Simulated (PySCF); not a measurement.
Choosing a molecule for a target property.

Species are written as SMILES; each is one conformer at its optimised geometry, gas phase, non-relativistic unless stated. Electronic properties by PySCF.

Dipoles, sizes and rotational constants follow the conformer. The torsions of the flexible species, by atom-mapped SMILES:
- `[CH2:1]=[CH:2][C@@:3]1([CH2:4][CH2:5][CH3:6])[SiH2:7][C@H:8]1[CH3:9]`: C1–C2–C3–C4 -26°, C2–C3–C4–C5 -59°, C3–C4–C5–C6 -65°

The conformers of `CC(=O)[P@]1(=O)CCC=C1F`, `CCO[C@@]1(F)CC[C@@H](F)C1`, `CC(C)(C)[C@H]1C=CC[SiH2]1` and `FC(F)=C(F)[P@H+]1C=CCC1` aren't listed.

(1) Wanted: HOMO energy between -6.4 eV and -6 eV (PBE0/pcSseg-1) and HOMO–LUMO gap below 7 eV (PBE0/pcSseg-1), at GFN2-xTB geometries. Which candidate meets both?
A. `CCO[C@@]1(F)CC[C@@H](F)C1`
B. `C=C[C@@]1(CCC)[SiH2][C@H]1C`
C. `CC(=O)[P@]1(=O)CCC=C1F`
D. `FC(F)=C(F)[P@H+]1C=CCC1`
E. `CC(C)(C)[C@H]1C=CC[SiH2]1`
F. `CC1=CCC=C[C@H]1C`
G. `CC1=C(C)CC=CC1`

Results:

(1) G. Computed values:
```csv
species,HOMO energy,HOMO–LUMO gap
FC(F)=C(F)[P@H+]1C=CCC1,-12.31 eV,6.56 eV
CCO[C@@]1(F)CC[C@@H](F)C1,-8.00 eV,9.44 eV
CC(=O)[P@]1(=O)CCC=C1F,-7.17 eV,5.42 eV
CC(C)(C)[C@H]1C=CC[SiH2]1,-7.01 eV,7.61 eV
CC1=CCC=C[C@H]1C,-6.63 eV,7.32 eV
CC1=C(C)CC=CC1,-6.26 eV,6.89 eV
C=C[C@@]1(CCC)[SiH2][C@H]1C,-5.90 eV,5.67 eV
```

Timing: 7 timed runs behind this (PBE0/pcSseg-1 NMR shielding; inputs of 17 to 25 atoms) took 22 s to 2 min of wall time each (median 84 s), on one thread of various AMD EPYC, Arm Neoverse and Intel Xeon processors (where recorded). Some hosts were shared, so the times are rough.
